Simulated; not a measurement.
Reaction (formal exchange of groups at a B–N bond): `NB(N)Cl` + `CC(C)S` → `CB(N)Cl` + `CC(N)S`

Program: an electronic-structure code. Geometries: PBE0-D4/def2-TZVP. ΔE: electronic, gas phase. CCSD(T)/CBS is the MP2 limit (def2-TZVPP, def2-QZVPP) plus CCSD(T) − MP2 in def2-TZVPP, frozen cores. This one scheme is used for every species. Functionals use def2-TZVPP. B3LYP here is the variant with VWN-RPA as its local correlation; programs differ in this. HSE06 is defined as in plane-wave codes. One conformer a species, not always the lowest.

`NB(N)Cl`:

Z-matrix (Å, degrees):
```
N
B 1 1.404
H 1 1.003 2 121.8
H 1 1.004 2 123.7 3 180.0
N 2 1.404 1 124.6 3 180.0
Cl 2 1.790 1 117.7 3 0.0
H 5 1.003 2 121.8 1 -180.0
H 5 1.004 2 123.7 1 -0.0
```

`CC(C)S`:

Z-matrix (Å, degrees):
```
C
C 1 1.518
H 1 1.090 2 111.4
H 1 1.094 2 110.6 3 120.1
H 1 1.094 2 110.4 3 -120.8
C 2 1.518 1 112.3 3 178.7
S 2 1.822 1 111.9 3 -54.5
H 2 1.095 1 109.0 3 57.8
H 6 1.094 2 110.6 1 61.2
H 6 1.095 2 110.4 1 -57.9
H 6 1.090 2 111.4 1 -178.7
H 7 1.344 2 96.4 1 -63.5
```

`CB(N)Cl`:

```xyz
9

C     0.236   -0.267    1.143
B     0.269   -0.116   -0.413
N    -0.703    0.549   -1.149
Cl    1.627   -0.833   -1.326
H     0.239   -1.325    1.423
H    -0.634    0.206    1.603
H     1.137    0.167    1.587
H    -0.668    0.637   -2.150
H    -1.502    0.982   -0.718
```

`CC(N)S`:

Z-matrix (Å, degrees):
```
C
C 1 1.518
H 1 1.093 2 111.9
H 1 1.093 2 110.5 3 120.8
H 1 1.095 2 109.6 3 -119.6
N 2 1.445 1 115.5 3 177.7
S 2 1.830 1 111.9 3 -62.6
H 2 1.093 1 109.6 3 56.6
H 6 1.012 2 110.6 1 -68.6
H 6 1.014 2 110.5 1 51.4
H 7 1.342 2 96.9 1 35.3
```

(1) Is it downhill or uphill in electronic energy at CCSD(T)/CBS, and by how much? (Best estimate.)

(2) What do these levels give: LDA (SPW92), BLYP-D4, HSE06-D4, PBE, B3LYP, r2SCAN0, MP2/def2-TZVPP, SCS-MP2/def2-TZVPP, HF/def2-QZVPP, MP2/def2-QZVPP, SCS-MP2/def2-QZVPP, CCSD/CBS(def2)? (Estimate.)

Largest T1 diagnostic among the species: 0.010.

Answers

(1) Computed: Uphill: ΔE = +113.6 kJ/mol.

(2) The program gave: LDA (SPW92) 110.7, BLYP-D4 108.8, HSE06-D4 111.1, PBE 106.1, B3LYP 112.0, r2SCAN0 115.2, MP2/def2-TZVPP 117.0, SCS-MP2/def2-TZVPP 115.6, HF/def2-QZVPP 119.4, MP2/def2-QZVPP 117.9, SCS-MP2/def2-QZVPP 116.7, CCSD/CBS(def2) 115.1 kJ/mol.

From BLYP to BHLYP (50 % exact exchange), in def2-TZVPP and without D4, ΔE moves by +8.9 kJ/mol. Leaving LDA and LC-ωPBE aside and taking each functional with its dispersion term where it has one, the values, not all of them listed here, spread over 11.2 kJ/mol, from revPBE-D4 to BHLYP-D4. LDA lies +4.6 kJ/mol from PBE without D4.

Wall-clock times of runs on species here (8 to 12 atoms): revPBE-D4/def2-TZVPP single point (4 runs), 0.95 to 3.2 s each on 2 to 4 threads; PBE-D4/def2-TZVPP single point (4 runs), 1.1 to 3.8 s each on 2 to 4 threads; LC-wPBE/def2-TZVPP single point (3 runs), 1.1 to 3.7 s each on 2 to 4 threads; MP2/def2-QZVPP single point (3 runs), 7 to 32 s each on 2 to 4 threads; CCSD(T)/def2-QZVPP single point, 16 s on one NVIDIA H100 GPU, with 2 threads; PBE0-D4/def2-TZVP vibrational analysis (4 runs), 43 s to 3.2 min each on 2 to 4 threads. They ran on various AMD EPYC and Arm Neoverse processors (where recorded). Some hosts and some GPUs were shared with other jobs. The program was a development build.
